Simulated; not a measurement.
All-electron atom: Rn44+ in [Kr] 4d6 (the NIST ground configuration).

Method: Dirac Kohn-Sham, relativistic LDA (MacDonald-Vosko exchange, VWN5 correlation), spin-unpolarised, spherical densities, finite nucleus; open shells fill j = l - 1/2 first; Fermi nuclear charge, rms radius 5.6915 fm; computed with a radial shooting solver on a logarithmic mesh with Libxc functionals.

Energy parts (hartree):
part                       energy
total                 -22280.6541
kinetic                26506.4382
electron-nucleus      -53447.0994
Hartree                 4934.4083
exchange-correlation    -274.4012

Orbitals (lengths in bohr, moments of r in powers of bohr):
orbital	occ.	eigenvalue (hartree)	<1/r>	<r^2>	<r^4>
1s1/2	2	-3662.839	108.6	0.0003185	2.838e-07
2s1/2	2	-729.0299	27.10	0.004737	0.00003968
2p1/2	2	-705.0184	27.06	0.003305	0.00002308
2p3/2	4	-605.4189	21.02	0.004474	0.00003925
3s1/2	2	-234.3359	10.02	0.03008	0.001362
3p1/2	2	-223.5197	9.934	0.02713	0.001162
3p3/2	4	-200.4880	8.353	0.03300	0.001688
3d3/2	4	-183.0230	8.242	0.02487	0.001072
3d5/2	6	-178.1503	7.902	0.02643	0.001196
4s1/2	2	-104.1451	4.685	0.1233	0.02123
4p1/2	2	-99.35900	4.606	0.1211	0.02086
4p3/2	4	-92.12665	4.065	0.1402	0.02772
4d3/2	4	-84.53936	3.944	0.1322	0.02565
4d5/2	2	-83.03251	3.828	0.1375	0.02765
5s1/2	0	-58.31980	2.635	0.3693	0.1828
5p1/2	0	-56.04090	2.588	0.3741	0.1891
5p3/2	0	-53.00038	2.359	0.4180	0.2353

The highest occupied level is 4d5/2 at -2259.4 eV. The electron density at the nucleus is 3.698e+06 e/bohr^3.

Cost: the calculation behind this took 0.11 s of wall time on one thread (processor not recorded).
